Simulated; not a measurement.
Results of a calculation; reference values are marked as such.
Effect of the nuclear size on the nobelium ion No+, [Rn] 5f14 7s1. Level of theory: Dirac Kohn-Sham, LDA (Slater exchange, Perdew-Wang correlation), spin-unpolarised, spherical densities, finite nucleus; Fermi nuclear charge, rms radius 5.9 fm (a radial shooting solver on a logarithmic mesh with Libxc functionals). The rms radius is varied about that value; shifts are against it.

rms radius (fm)  total energy shift (eV)  density at nucleus (e/bohr^3)  1s1/2 shift (meV)  2s1/2 shift (meV)  5p1/2 shift (meV)  6s1/2 shift (meV)  6p1/2 shift (meV)  7s1/2 shift (meV)  7p1/2 (empty) shift (meV)
4.902                               -306                       1.65e+07            -114000             -21600              -43.4              -78.2              -4.60              -6.38                      0.937
5.3208                              -179                      1.555e+07             -67000             -12600              -25.5              -45.8              -2.71              -3.74                      0.548
5.8989                                 0                      1.443e+07              0.000              0.000              0.000              0.000              0.000              0.000                      0.000
6.3413                               141                      1.369e+07              52500               9900               20.1               35.9               2.14               2.93                     -0.428
7.1377                               401                      1.255e+07             150000              28200               57.4                102               6.12               8.33                      -1.22

Slopes of the eigenvalues against <r^2> in GHz/fm^2, as finite differences over the two radii next to the reference (eigenvalue slopes, not the field-shift constants of lines): 1s1/2 2430000, 2s1/2 458000, 5p1/2 925, 6s1/2 1660, 6p1/2 98.4, 7s1/2 135, 7p1/2 (empty) -19.8.

Timing: 5 timed runs behind this took 0.29 s of wall time each, on one thread of Arm Neoverse N1. The hosts were shared with other jobs, which can slow a run.
